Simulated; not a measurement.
Geometry optimisation, DFT PBE, scalar-relativistic, plane waves, PAW.

The input (input.yaml):

```yaml
accuracy: low
crystal:
  lattice:
    - [7.67918, 0.0, 0.0]
    - [0.0, 7.67918, 0.0]
    - [0.0, 0.0, 18.79802]
  atoms:
    - { symbol: H, position: [0.409392, 0.0, 0.0531971] }
    - { symbol: H, position: [0.090608, 0.0, 0.0531971] }
    - { symbol: H, position: [0.909392, 0.0, 0.0531971] }
    - { symbol: H, position: [0.590608, 0.0, 0.0531971] }
    - { symbol: H, position: [0.409392, 0.5, 0.0531971] }
    - { symbol: H, position: [0.090608, 0.5, 0.0531971] }
    - { symbol: H, position: [0.909392, 0.5, 0.0531971] }
    - { symbol: H, position: [0.590608, 0.5, 0.0531971] }
    - { symbol: Si, position: [0.25, 0.0, 0.0992392] }
    - { symbol: Si, position: [0.75, 0.0, 0.0992392] }
    - { symbol: Si, position: [0.25, 0.5, 0.0992392] }
    - { symbol: Si, position: [0.75, 0.5, 0.0992392] }
    - { symbol: Si, position: [0.25, 0.25, 0.1714542] }
    - { symbol: Si, position: [0.75, 0.25, 0.1714542] }
    - { symbol: Si, position: [0.25, 0.75, 0.1714542] }
    - { symbol: Si, position: [0.75, 0.75, 0.1714542] }
    - { symbol: Si, position: [0.0, 0.25, 0.2436693] }
    - { symbol: Si, position: [0.5, 0.25, 0.2436693] }
    - { symbol: Si, position: [0.0, 0.75, 0.2436693] }
    - { symbol: Si, position: [0.5, 0.75, 0.2436693] }
    - { symbol: Si, position: [0.0, 0.0, 0.3158843] }
    - { symbol: Si, position: [0.5, 0.0, 0.3158843] }
    - { symbol: Si, position: [0.0, 0.5, 0.3158843] }
    - { symbol: Si, position: [0.5, 0.5, 0.3158843] }
    - { symbol: Si, position: [0.25, 0.0969069, 0.3827797] }
    - { symbol: Si, position: [0.75, 0.0969069, 0.3827797] }
    - { symbol: Si, position: [0.25, 0.4030931, 0.3827797] }
    - { symbol: Si, position: [0.75, 0.4030931, 0.3827797] }
    - { symbol: F, position: [0.75, 0.0192055, 0.4680291] }
    - { symbol: F, position: [0.25, 0.4807945, 0.4680291] }
    - { symbol: F, position: [0.75, 0.4807945, 0.4680291] }
basis:
  ecutwfc: 420.0
kpoints:
  mp_grid: { grid: [1, 1, 1] }
hamiltonian:
  xc: pbe
  pseudopotentials: { kind: paw, paw: { folder: soft_1 } }
scf:
  occupations: { method: fermi_dirac, width: 0.02 }
  lower_state_search: "off"
relax:
  f_tol: 0.08
  max_steps: 25
  adjacent_minimum: "off"
  constraints: [{ sites: [0, 1, 2, 3, 4, 5, 6, 7, 8, 9, 10, 11] }]
```

Launched with:

```bash
$ dft run input.yaml --threads 1 --pin off --max-ram 3072MiB --backend cpu --events-out ev --progress --plain --runs-dir out
```

Where does it end, and by what steps?

It converged. The threshold is loose, so the end isn't yet a minimum. Limits of this set-up: coarse k mesh, thin slab, slab without dipole correction, odd electron count without spin, low accuracy level. After 6 steps the energy has fallen by 0.928 eV; Si25 moved furthest, 0.83 Å.

```tsv
step	energy less start (eV)	largest force component (eV/Å)	accepted
0	0.0000	2.044	yes
1	-0.6511	1.547	yes
2	-0.8564	0.209	yes
3	-0.8617	0.333	yes
4	-0.9141	0.173	yes
5	-0.9249	0.128	yes
6	-0.9275	0.062	yes
```

```xyz
31
Lattice="7.6792 0.0000 0.0000 0.0000 7.6792 0.0000 0.0000 0.0000 18.7980" Properties=species:S:1:pos:R:3
H 3.144 0.000 1.000
H 0.696 0.000 1.000
H 6.983 0.000 1.000
H 4.535 0.000 1.000
H 3.144 3.840 1.000
H 0.696 3.840 1.000
H 6.983 3.840 1.000
H 4.535 3.840 1.000
Si 1.920 0.000 1.865
Si 5.759 0.000 1.865
Si 1.920 3.840 1.865
Si 5.759 3.840 1.865
Si 1.920 1.918 3.173
Si 5.759 1.920 3.138
Si 1.920 5.764 3.235
Si 5.759 5.756 3.214
Si -0.009 1.928 4.415
Si 3.848 1.928 4.415
Si -0.014 5.754 4.575
Si 3.853 5.754 4.575
Si -0.072 0.031 5.832
Si 3.912 0.031 5.832
Si -0.027 3.796 5.839
Si 3.866 3.796 5.839
Si 1.920 0.891 6.380
Si 5.759 0.751 7.054
Si 1.920 3.176 6.911
Si 5.759 3.170 7.020
F 5.759 0.256 8.603
F 1.920 3.458 8.515
F 5.759 3.677 8.565
```

Whether the end is a true minimum wasn't checked by a vibrational analysis.

Run time: 81 s on 1 thread of Arm Neoverse V2, on a shared host, peak memory 0.74 GiB.
